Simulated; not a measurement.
The same ligand exchange along the group B, Al, Ga.

Computed with an electronic-structure code on PBE0-D4/def2-TZVP structures; ΔE is electronic, products minus reactants. CCSD(T)/CBS is the MP2 limit (def2-TZVPP, def2-QZVPP) plus CCSD(T) − MP2 in def2-TZVPP, frozen cores. This one scheme is used for every species. Double bonds are as drawn, so ΔE can hold a change between cis and trans. DFT in def2-TZVPP. B3LYP here is the variant with VWN-RPA as its local correlation; programs differ in this. For Ga, Ge outer-core shells are correlated without core-valence functions, which leaves a few kJ/mol of doubt a bond. Scalar relativity is left out up to krypton. Each species was taken in one conformer, which may not be the lowest.

```tsv
reaction	ωB97X-V (kJ/mol)	B3LYP-D4 (kJ/mol)	CCSD(T)/CBS(def2) (kJ/mol)
`B[CH2][GeH3]` + `CC=N` → `C/C=[N]\[GeH3]` + `BC`	11	9	16
`[AlH2][CH2][GeH3]` + `CC=N` → `C/C=[N]\[GeH3]` + `[CH3][AlH2]`	4	0	7
`[GaH2][CH2][GeH3]` + `CC=N` → `C/C=[N]\[GeH3]` + `[CH3][GaH2]`	2	-1	7
```

Largest T1 diagnostic: 0.013, for `C/C=[N]\[GeH3]`.

Wall-clock times of runs on species here: CCSD(T)/def2-QZVPP single point (2 runs), 6.5 s to 6.2 min each. They ran on 2 threads (processor not recorded), plus one NVIDIA H100 GPU for one of the runs. Some shared GPUs; development build.
